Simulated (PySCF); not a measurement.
## Computed vibrations of [Lu(COT)2]−

[Lu(COT)2]− (singlet in the valence; each metal's 4f electrons, 14 of them, lie in its core potential, out of spins and levels). PySCF 2.14.0, RKS B3LYP, Lu lcecp-1-SVP with ECP60, C def2-SVP, H def2-SVP; non-relativistic Hamiltonian with scalar-relativistic core potentials where named; density fitting; no spin-orbit coupling. Central differences of gradients.

```xyz
33

Lu    0.0000    0.0000    0.0000
C     1.7874    0.4805    1.9169
C     0.9241    1.6036    1.9169
C    -0.4805    1.7874    1.9169
C    -1.6036    0.9241    1.9169
C    -1.7874   -0.4805    1.9169
C    -0.9241   -1.6036    1.9169
C     0.4805   -1.7874    1.9169
C     1.6036   -0.9241    1.9169
H     2.8396    0.7633    1.8102
H     1.4682    2.5476    1.8102
H    -0.7633    2.8396    1.8102
H    -2.5476    1.4682    1.8102
H    -2.8396   -0.7633    1.8102
H    -1.4682   -2.5476    1.8102
H     0.7633   -2.8396    1.8102
H     2.5476   -1.4682    1.8102
C     1.7874   -0.4805   -1.9169
C     0.9241   -1.6036   -1.9169
C    -0.4805   -1.7874   -1.9169
C    -1.6036   -0.9241   -1.9169
C    -1.7874    0.4805   -1.9169
C    -0.9241    1.6036   -1.9169
C     0.4805    1.7874   -1.9169
C     1.6036    0.9241   -1.9169
H     2.8396   -0.7633   -1.8102
H     1.4682   -2.5476   -1.8102
H    -0.7633   -2.8396   -1.8102
H    -2.5476   -1.4682   -1.8102
H    -2.8396    0.7633   -1.8102
H    -1.4682    2.5476   -1.8102
H     0.7633    2.8396   -1.8102
H     2.5476    1.4682   -1.8102
```

Run from Python with OMP_NUM_THREADS=8. Where DIIS fails, smearing, a level shift and second-order steps follow.
It took 9.1 min on 8 threads of Arm Neoverse V1 (shared host).

Q: What are the harmonic wavenumbers and infrared intensities?

A: Modes are labelled in D8; negative numbers are unstable modes, those under 60 cm⁻¹ near the noise; a finer grid moves soft modes by up to 10 cm⁻¹.
```json
{"cm⁻¹": "22", "km/mol": "0.0", "symmetry": "a1"}
{"cm⁻¹": "78", "km/mol": "3.7", "symmetry": "e1"}
{"cm⁻¹": "78", "km/mol": "3.7", "symmetry": "e1"}
{"cm⁻¹": "149", "km/mol": "4.6", "symmetry": "e1"}
{"cm⁻¹": "149", "km/mol": "4.6", "symmetry": "e1"}
{"cm⁻¹": "155", "km/mol": "0.0", "symmetry": "e1"}
{"cm⁻¹": "155", "km/mol": "0.0", "symmetry": "e1"}
{"cm⁻¹": "180", "km/mol": "0.0", "symmetry": "a1"}
{"cm⁻¹": "197", "km/mol": "108.8", "symmetry": "a2"}
{"cm⁻¹": "204", "km/mol": "0.0", "symmetry": "e2"}
{"cm⁻¹": "204", "km/mol": "0.0", "symmetry": "e2"}
{"cm⁻¹": "252", "km/mol": "0.0", "symmetry": "e2"}
{"cm⁻¹": "252", "km/mol": "0.0", "symmetry": "e2"}
{"cm⁻¹": "336", "km/mol": "0.0", "symmetry": "e2"}
{"cm⁻¹": "336", "km/mol": "0.0", "symmetry": "e2"}
{"cm⁻¹": "350", "km/mol": "0.0", "symmetry": "e2"}
{"cm⁻¹": "350", "km/mol": "0.0", "symmetry": "e2"}
{"cm⁻¹": "514", "km/mol": "0.0", "symmetry": "e3"}
{"cm⁻¹": "514", "km/mol": "0.0", "symmetry": "e3"}
{"cm⁻¹": "519", "km/mol": "0.0", "symmetry": "e3"}
{"cm⁻¹": "519", "km/mol": "0.0", "symmetry": "e3"}
{"cm⁻¹": "576", "km/mol": "0.0", "symmetry": "b1"}
{"cm⁻¹": "589", "km/mol": "0.0", "symmetry": "b2"}
{"cm⁻¹": "694", "km/mol": "324.1", "symmetry": "a2"}
{"cm⁻¹": "712", "km/mol": "0.0", "symmetry": "a1"}
{"cm⁻¹": "751", "km/mol": "0.0", "symmetry": "e1"}
{"cm⁻¹": "751", "km/mol": "0.0", "symmetry": "e1"}
{"cm⁻¹": "763", "km/mol": "10.7", "symmetry": "a2"}
{"cm⁻¹": "766", "km/mol": "15.5", "symmetry": "e1"}
{"cm⁻¹": "766", "km/mol": "15.5", "symmetry": "e1"}
{"cm⁻¹": "769", "km/mol": "0.0", "symmetry": "a1"}
{"cm⁻¹": "773", "km/mol": "0.0", "symmetry": "e3"}
{"cm⁻¹": "773", "km/mol": "0.0", "symmetry": "e3"}
{"cm⁻¹": "776", "km/mol": "0.0", "symmetry": "e3"}
{"cm⁻¹": "776", "km/mol": "0.0", "symmetry": "e3"}
{"cm⁻¹": "806", "km/mol": "0.0", "symmetry": "e2"}
{"cm⁻¹": "806", "km/mol": "0.0", "symmetry": "e2"}
{"cm⁻¹": "832", "km/mol": "0.0", "symmetry": "e2"}
{"cm⁻¹": "832", "km/mol": "0.0", "symmetry": "e2"}
{"cm⁻¹": "904", "km/mol": "0.0", "symmetry": "e3"}
{"cm⁻¹": "904", "km/mol": "0.0", "symmetry": "e3"}
{"cm⁻¹": "911", "km/mol": "0.0", "symmetry": "e3"}
{"cm⁻¹": "911", "km/mol": "0.0", "symmetry": "e3"}
{"cm⁻¹": "915", "km/mol": "0.0", "symmetry": "e1"}
{"cm⁻¹": "915", "km/mol": "0.0", "symmetry": "e1"}
{"cm⁻¹": "920", "km/mol": "41.3", "symmetry": "e1"}
{"cm⁻¹": "920", "km/mol": "41.3", "symmetry": "e1"}
{"cm⁻¹": "938", "km/mol": "0.0", "symmetry": "b1"}
{"cm⁻¹": "941", "km/mol": "0.0", "symmetry": "b2"}
{"cm⁻¹": "996", "km/mol": "0.0", "symmetry": "b1"}
{"cm⁻¹": "998", "km/mol": "0.0", "symmetry": "b2"}
{"cm⁻¹": "1192", "km/mol": "0.0", "symmetry": "e2"}
{"cm⁻¹": "1192", "km/mol": "0.0", "symmetry": "e2"}
{"cm⁻¹": "1196", "km/mol": "0.0", "symmetry": "e2"}
{"cm⁻¹": "1196", "km/mol": "0.0", "symmetry": "e2"}
{"cm⁻¹": "1311", "km/mol": "0.0", "symmetry": "b2"}
{"cm⁻¹": "1312", "km/mol": "0.0", "symmetry": "b1"}
{"cm⁻¹": "1319", "km/mol": "0.0", "symmetry": "e3"}
{"cm⁻¹": "1319", "km/mol": "0.0", "symmetry": "e3"}
{"cm⁻¹": "1320", "km/mol": "0.0", "symmetry": "e3"}
{"cm⁻¹": "1320", "km/mol": "0.0", "symmetry": "e3"}
{"cm⁻¹": "1399", "km/mol": "0.0", "symmetry": "a1"}
{"cm⁻¹": "1399", "km/mol": "0.0", "symmetry": "a2"}
{"cm⁻¹": "1450", "km/mol": "0.2", "symmetry": "e1"}
{"cm⁻¹": "1450", "km/mol": "0.2", "symmetry": "e1"}
{"cm⁻¹": "1451", "km/mol": "4.7", "symmetry": "e1"}
{"cm⁻¹": "1451", "km/mol": "4.7", "symmetry": "e1"}
{"cm⁻¹": "1514", "km/mol": "0.0", "symmetry": "e3"}
{"cm⁻¹": "1514", "km/mol": "0.0", "symmetry": "e3"}
{"cm⁻¹": "1518", "km/mol": "0.0", "symmetry": "e3"}
{"cm⁻¹": "1518", "km/mol": "0.0", "symmetry": "e3"}
{"cm⁻¹": "1530", "km/mol": "0.0", "symmetry": "e2"}
{"cm⁻¹": "1530", "km/mol": "0.0", "symmetry": "e2"}
{"cm⁻¹": "1535", "km/mol": "0.0", "symmetry": "e2"}
{"cm⁻¹": "1535", "km/mol": "0.0", "symmetry": "e2"}
{"cm⁻¹": "1647", "km/mol": "0.0", "symmetry": "b2"}
{"cm⁻¹": "1656", "km/mol": "0.0", "symmetry": "b1"}
{"cm⁻¹": "3122", "km/mol": "0.0", "symmetry": "b1"}
{"cm⁻¹": "3122", "km/mol": "0.0", "symmetry": "b2"}
{"cm⁻¹": "3126", "km/mol": "0.0", "symmetry": "e3"}
{"cm⁻¹": "3126", "km/mol": "0.0", "symmetry": "e3"}
{"cm⁻¹": "3127", "km/mol": "0.0", "symmetry": "e3"}
{"cm⁻¹": "3127", "km/mol": "0.0", "symmetry": "e3"}
{"cm⁻¹": "3139", "km/mol": "0.0", "symmetry": "e2"}
{"cm⁻¹": "3139", "km/mol": "0.0", "symmetry": "e2"}
{"cm⁻¹": "3140", "km/mol": "0.0", "symmetry": "e2"}
{"cm⁻¹": "3140", "km/mol": "0.0", "symmetry": "e2"}
{"cm⁻¹": "3155", "km/mol": "0.9", "symmetry": "e1"}
{"cm⁻¹": "3155", "km/mol": "0.9", "symmetry": "e1"}
{"cm⁻¹": "3157", "km/mol": "162.4", "symmetry": "e1"}
{"cm⁻¹": "3157", "km/mol": "162.4", "symmetry": "e1"}
{"cm⁻¹": "3164", "km/mol": "6.8", "symmetry": "a2"}
{"cm⁻¹": "3165", "km/mol": "0.0", "symmetry": "a1"}
```

Q: Is this a minimum?

A: Yes, within the noise of the softest modes. Ideal gas at 298.15 K and 1 bar: S = 508.1 J/(mol K), Cp = 273.3 J/(mol K), H − H(0 K) = 44.3 kJ/mol (rigid rotor, harmonic modes, spin degeneracy alone, that of the 4f electrons in the core included; the modes under 60 cm⁻¹ make these uncertain).

An lcecp potential fixes the number of 4f electrons, so in runs with it no electron can move into or out of that shell.
